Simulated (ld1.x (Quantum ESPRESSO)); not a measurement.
polonium (Po), ultrasoft: configuration errors across variants

ld1.x (Quantum ESPRESSO) 7.5 input, shortened:

```
&input
   title='Po', zed=84., rel=1, dft='PBE', iswitch=3,
   config='[Xe] 4f14 5d10 6s1 6p5 6d-2'
 /
 &inputp
   pseudotype=3, tm=.true., lloc=-1, rcloc=1.45,
   nlcc=.true.
 /
6
6S  1  0   1.00   0.00  1.25  1.75  0.0
6S  1  0   0.00  -0.15  1.25  1.75  0.0
6P  2  1   5.00   0.00  1.35  1.90  0.0
6P  2  1   0.00   2.05  1.35  1.90  0.0
6D  3  2  -2.00   0.40  1.85  2.00  0.0
6D  3  2  -2.00   2.75  1.85  2.00  0.0
 &test
   configts(1)='6s1 6p5'
 /
```

All-electron excitation energies from the reference (eV): (1) 6s2 6p4 -11.456; (2) 6s2 6p3 -2.247; (3) 6s2 6p2 14.748; (4) 6s2 6p3.5 -7.770; (5) 6s2 6p1 40.257; (6) 6s2 6p4.3 -12.841; (7) 6s2 6p0 74.855.

The default core radius of the base comes out at 1.68 bohr.

The overlap operator is not positive definite (basis up to 400 Ry) in “base”, “core correction a·sin(br)/r model core inside 1.90 bohr”, “waves 6p (bound): rcut 1.35, rcutus 2.24 bohr; 6p channel at 2.05 Ry: rcut 1.35, rcutus 2.24 bohr”, “local potential all-electron potential smoothed inside 1.24 bohr (lloc = -1)”, “waves 6d channel at 0.4 Ry: rcut 1.38, rcutus 1.46 bohr; 6d channel at 2.75 Ry: rcut 1.38, rcutus 1.46 bohr”. Such files are unfit for use, however small their errors in these radial tests.

3 further variants failed, have other tests or another functional or relativity, and are left out.

A true bound ghost makes a file unfit for plane-wave use even where its test errors are small: the radial tests pick states by their node count and pass the ghost by.

Errors AE − PS in meV (a dash: test not solved or not reliable):

| change | (1) | (2) | (3) | (4) | (5) | (6) | (7) | bound ghosts |
| --- | --- | --- | --- | --- | --- | --- | --- | --- |
| base | -3.6 | +15 | -0.5 | +6.7 | -114 | -9.0 | -404 | s, p (d not tested, overlap not positive) |
| core correction a·sin(br)/r model core inside 1.90 bohr | +8.3 | +29 | +13 | +20 | -106 | +2.2 | -396 | s, p (d not tested, overlap not positive) |
| waves 6p (bound): rcut 1.35, rcutus 2.24 bohr; 6p channel at 2.05 Ry: rcut 1.35, rcutus 2.24 bohr | -1.3 | +15 | -0.1 | +7.9 | -112 | -6.2 | -404 | s, p (d not tested, overlap not positive) |
| local potential all-electron potential smoothed inside 1.24 bohr (lloc = -1) | -2.6 | +15 | 0.0 | +7.2 | -113 | -7.6 | -403 | s, p (d not tested, overlap not positive) |
| waves 6d channel at 0.4 Ry: rcut 1.38, rcutus 1.46 bohr; 6d channel at 2.75 Ry: rcut 1.38, rcutus 1.46 bohr | -3.6 | +15 | -0.5 | +6.7 | -114 | -9.0 | -404 | s, p (d not tested, overlap not positive) |

Q: Give the same row for: all radii but the core radius scaled by about 1.15 (s 2.02, p 2.18, d 2.30 bohr, rcut 1.44/1.56/2.12); local potential all-electron potential smoothed inside 1.66 bohr (lloc = -1).

A: -19, -10, -31, -13, -134, -22, -394; bound ghosts: s, d.

Cost: 6 timed runs behind this needed 1.9 to 2.1 s of wall time each (median 2 s), on one thread (processor not recorded).
